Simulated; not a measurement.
Reaction (substitution at a C–Br bond): `CBC(Cl)Br` + H–F → `CBC(F)Cl` + HBr

Calculated with an electronic-structure code (gas phase, PBE0-D4/def2-TZVP geometries, no zero-point term in ΔE). CCSD(T)/CBS is the MP2 limit (def2-TZVPP, def2-QZVPP) plus CCSD(T) − MP2 in def2-TZVPP, frozen cores. This one scheme is used for every species. Functionals use def2-TZVPP. B3LYP here is the variant with VWN-RPA as its local correlation; programs differ in this. For Br outer-core shells are correlated without core-valence functions, which leaves a few kJ/mol of doubt a bond. Scalar relativity is left out up to krypton. One conformer a species, not always the lowest. Close contacts that the SMILES don't draw, and that count in the energies: Br···B 2.46 Å in `CBC(Cl)Br`; Cl···B 2.39 Å in `CBC(F)Cl`.

`CBC(Cl)Br`:

Cartesian coordinates in Å:
```
C -1.264 0.475 -0.275
B 0.017 0.249 0.576
C 1.329 -0.366 -0.012
Cl 1.588 -0.403 -1.738
Br 0.699 -2.114 0.711
H -2.181 0.306 0.292
H -1.295 -0.095 -1.205
H -1.270 1.540 -0.549
H 0.098 0.601 1.717
H 2.279 -0.193 0.483
```

H–F:

Z-matrix (Å, degrees):
```
F
H 1 0.920
```

`CBC(F)Cl`:

```xyz
10

C     0.350    1.308    0.201
B    -0.563    0.126   -0.220
C    -0.183   -1.357    0.113
F     0.772   -1.581    1.043
Cl    0.536   -1.515   -1.559
H     0.399    2.095   -0.554
H    -0.127    1.766    1.080
H     1.359    1.017    0.497
H    -1.604    0.279   -0.788
H    -0.939   -2.137    0.186
```

HBr:

Cartesian coordinates in Å:
```
Br -0.473 0.225 -0.479
H 0.473 -0.225 0.479
```

| level | ΔE (kJ/mol) | difference from CCSD(T)/CBS |
| --- | --- | --- |
| PBE-D4 | 25.7 | -11.7 |
| r2SCAN-D4 | 18.8 | -18.6 |
| PBE0-D4 | 26.3 | -11.1 |
| ωB97X-V | 15.7 | -21.7 |
| r2SCAN | 17.5 | -19.9 |
| PBE0 | 20.9 | -16.5 |
| B3LYP | 10.6 | -26.8 |
| SCS-MP2/def2-TZVPP | 36.0 | -1.4 |
| MP2/def2-QZVPP | 50.3 | 12.9 |
| HF/CBS(def2) | 0.3 | -37.1 |
| CCSD(T)/CBS | 37.4 | 0 |

Largest T1 diagnostic among the species: 0.012.

The D4 term adds +10.3 kJ/mol with B3LYP and +5.4 kJ/mol with PBE0; it sums over pairs of atoms, weighted by their polarisabilities, and B3LYP, whose exchange is more repulsive, gets the larger term. In def2-TZVPP, CCSD(T) changes the Hartree–Fock value by +30.8 kJ/mol (the triples alone add +4.3 kJ/mol) and MP2 changes it by +46.3 kJ/mol.

CCSD(T)/CBS has its own doubt, a few kJ/mol and more with outer-core shells, so smaller differences from it don't rank the levels.

Wall-clock times of runs on species here (2 to 10 atoms): PBE-D4/def2-TZVPP single point (4 runs), 0.2 to 3 s each on 2 to 4 threads; r2SCAN-D4/def2-TZVPP single point (4 runs), 0.5 to 6.5 s each on 2 to 4 threads; PBE0-D4/def2-TZVP vibrational analysis (2 runs), 1.2 to 3.5 s each on 2 threads; CCSD(T)/def2-QZVPP single point (2 runs), 0.75 to 6.5 s each on 2 threads; PBE0-D4/def2-TZVP relaxation (4 runs), 0.76 to 50 s each on 2 to 4 threads; CCSD(T)/def2-TZVPP single point (4 runs), 0.25 s to 4.5 min each on 2 to 4 threads. They ran on various AMD EPYC and Arm Neoverse processors (where recorded). Some hosts were shared, and the program was a development build.
